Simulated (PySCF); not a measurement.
Ground-state electric properties of a mixed set of molecules.

All values: CAM-B3LYP/def2-SVPD (PySCF) at PBE0-D3(BJ)/def2-SVP geometries, gas phase, one conformer each. Core orbitals are frozen in the response; Δα² is half the sum of the squared differences of the principal polarisabilities. Atoms past krypton carry effective core potentials. The calculation is non-relativistic apart from the core potentials, for germanium too.

**Question.** Rank by HOMO energy, lowest first.
A. `[CH3][GeH2][NH][SiH3]`
B. `[CH3][GeH2][CH]1CCCC1`
C. `C[CH2][GeH]1[CH2]CC[CH2]1`
D. `C=C(C)/C=C(\Cl)CC#N`
E. `C=[CH][Ag]<-[C-]#[O+]`
F. `FB(F)(F)<-n1ccccc1`

**Answer.** F (-10.17 eV), B (-9.18 eV), C (-8.90 eV), A (-8.47 eV), D (-8.22 eV), E (-7.77 eV).

**Question.** Rank by mean static polarisability, highest first.
A. `[CH3][GeH2][NH][SiH3]`
B. `C[CH2][GeH]1[CH2]CC[CH2]1`
C. `C=C(C)/C=C(\Cl)CC#N`
D. `N(/C=C/F)=C`
E. `FB(F)(F)<-n1ccccc1`
F. `C=[CH][Ag]<-[C-]#[O+]`

**Answer.** C (15.89 Å³), B (14.86 Å³), A (11.75 Å³), E (11.26 Å³), F (10.50 Å³), D (7.55 Å³).

**Question.** Rank by vertical ionisation energy (ΔSCF), lowest first.
A. `[H]/N=C\C=C\F`
B. `C1C[CH2][GeH]([CH2]C)[CH2]1`
C. `[CH3][GeH2][NH][SiH3]`
D. `C=[CH][Ag]<-[C-]#[O+]`
E. `[CH3][GeH2][CH]1CCCC1`

**Answer.** D (8.50 eV), C (9.15 eV), B (9.56 eV), E (9.77 eV), A (10.09 eV).

All values together:

```
                   SMILES   formula  μ (D)  HOMO (eV)  LUMO (eV)  α (Å³)  Δα (Å³)  electrons  α per electron (Å³)  ΔSCF removal energy (eV)
    C=[CH][Ag]<-[C-]#[O+]   C3H3AgO   3.85      -7.77      -1.27   10.50     7.48         76                0.138                      8.50
                C=N/C=C/F    C3H4FN   1.61      -8.48      -0.17    7.55     6.84         38                0.199                      9.48
       FB(F)(F)<-n1ccccc1  C5H5BF3N   8.21     -10.17      -1.30   11.26     5.79         74                0.152                         –
    [CH3][GeH2][CH]1CCCC1   C6H14Ge   0.78      -9.18       1.20   14.95     4.04         82                0.182                      9.77
C[CH2][GeH]1[CH2]CC[CH2]1   C6H14Ge   0.49      -8.90       1.29   14.86     3.61         82                0.181                      9.56
            [H]/N=C\C=C\F    C3H4FN   1.62      -9.10      -0.30    7.18     5.75         38                0.189                     10.09
    [CH3][GeH2][NH][SiH3]  CH9GeNSi   1.70      -8.47       0.95   11.75     3.11         68                0.173                      9.15
      C=C(C)/C=C(\Cl)CC#N   C7H8ClN   4.55      -8.22      -0.42   15.89     9.97         74                0.215                         –
```

Conformers: `C=[CH][Ag]<-[C-]#[O+]` (singlet state); `[CH2:1]=[N:2]/[CH:3]=[CH:4]/[F:5]` with C1–N2–C3–C4 180°; `FB(F)(F)<-n1ccccc1`; `[CH3:1][GeH2:2][CH:3]1[CH2:4][CH2:5][CH2:6][CH2:7]1` with C1–Ge2–C3–C4 56°, Ge2–C3–C4–C5 165°, C3–C4–C5–C6 -25°, C4–C5–C6–C7 0°, C5–C6–C7–C3 25°; `[CH3:1][CH2:2][GeH:3]1[CH2:4][CH2:5][CH2:6][CH2:7]1` with C1–C2–Ge3–C4 170°, C2–Ge3–C4–C5 -102°, Ge3–C4–C5–C6 -39°, C4–C5–C6–C7 52°, C5–C6–C7–Ge3 -36°; `[H]/[N:1]=[CH:2]\[CH:3]=[CH:4]\[F:5]` with N1–C2–C3–C4 180°; `[CH3:1][GeH2:2][NH:3][SiH3:4]` with C1–Ge2–N3–Si4 164°; `[CH2:1]=[C:2]([CH3:3])/[CH:4]=[C:5](\[Cl:6])[CH2:7][C:8]#[N:9]` with C1–C2–C4–C5 180°, C4–C5–C7–C8 118°.

A dash marks a removal energy that wasn't run or isn't settled.

**Question.** By how much does the ΔSCF value exceed −ε(HOMO) over the species that have both?

**Answer.** By 0.59 to 0.99 eV, 0.77 eV on average, over 6 species.

Timing: 8 timed runs behind this (TDDFT CAM-B3LYP/def2-SVPD; inputs of 8 to 21 atoms) needed 37 s to 14 min of wall time each (median 72 s), on one thread of Arm Neoverse N1 or Arm Neoverse V2 (where recorded). Some hosts were shared with other jobs.
